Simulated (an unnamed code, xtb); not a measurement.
## Two isomers of C6H5NP2

Structure X: `CC1=PC=PC=C1C#N`, a singlet. Structure Y: `CC1=CP=C(C#N)P=C1`, a singlet. Both are isolated molecules in the gas phase, relaxed with r2SCAN-D4/def2-SVP.

Quicker runs give these differences E(Y) − E(X): GFN2-xTB −2.87 kcal/mol; HF/STO-3G −5.28 kcal/mol (at GFN2-xTB geometries); r2SCAN-D4/def2-SVP//GFN2-xTB −1.48 kcal/mol.

**Question.** Estimate E(Y) − E(X) at the level CCSD(T)/def2-SVP + ΔMP2/def2-TZVPP.

**Answer.** Too close to call at this level: CCSD(T)/def2-SVP + ΔMP2/def2-TZVPP gives E(Y) − E(X) = −0.95 kcal/mol.

How the difference moves with the method:

```json
{"level": "GFN2-xTB", "geometry": "GFN2-xTB", "E(Y) − E(X) (kcal/mol)": "−2.87", "departure from the last row (kcal/mol)": "−1.92", "job, with rough time for the two": "optimisation"}
{"level": "HF/STO-3G", "geometry": "GFN2-xTB", "E(Y) − E(X) (kcal/mol)": "−5.28", "departure from the last row (kcal/mol)": "−4.32", "job, with rough time for the two": "single point, 0.6 s"}
{"level": "r2SCAN-D4/def2-SVP//GFN2-xTB", "geometry": "GFN2-xTB", "E(Y) − E(X) (kcal/mol)": "−1.48", "departure from the last row (kcal/mol)": "−0.53", "job, with rough time for the two": "single point, 5.5 s"}
{"level": "r2SCAN-D4/def2-SVP", "geometry": "r2SCAN-D4/def2-SVP", "E(Y) − E(X) (kcal/mol)": "−1.48", "departure from the last row (kcal/mol)": "−0.53", "job, with rough time for the two": "optimisation, 48 s"}
{"level": "HF/def2-SVP", "geometry": "r2SCAN-D4/def2-SVP", "E(Y) − E(X) (kcal/mol)": "−2.83", "departure from the last row (kcal/mol)": "−1.87", "job, with rough time for the two": "part of the CCSD(T) run"}
{"level": "MP2/def2-SVP", "geometry": "r2SCAN-D4/def2-SVP", "E(Y) − E(X) (kcal/mol)": "−0.68", "departure from the last row (kcal/mol)": "+0.28", "job, with rough time for the two": "part of the CCSD(T) run"}
{"level": "CCSD(T)/def2-SVP", "geometry": "r2SCAN-D4/def2-SVP", "E(Y) − E(X) (kcal/mol)": "−1.38", "departure from the last row (kcal/mol)": "−0.43", "job, with rough time for the two": "single point"}
{"level": "CCSD(T)/def2-SVP + ΔMP2/def2-TZVPP", "geometry": "r2SCAN-D4/def2-SVP", "E(Y) − E(X) (kcal/mol)": "−0.95", "departure from the last row (kcal/mol)": "", "job, with rough time for the two": "single point, 2.3 min"}
```

As drawn, both hold the same kinds of bond in the same numbers.

The largest departure from CCSD(T)/def2-SVP + ΔMP2/def2-TZVPP is that of HF/STO-3G, 4.32 kcal/mol. A small imaginary or near-zero mode remains, so no thermal terms are given. The last row adds to CCSD(T) the change of the MP2 difference between the two basis sets, here +0.43 kcal/mol.

The correlated steps freeze 17 core orbitals. Programs: unnamed code, xtb 6.7.1; the last row on 4 threads of Arm Neoverse V1 on a shared host.
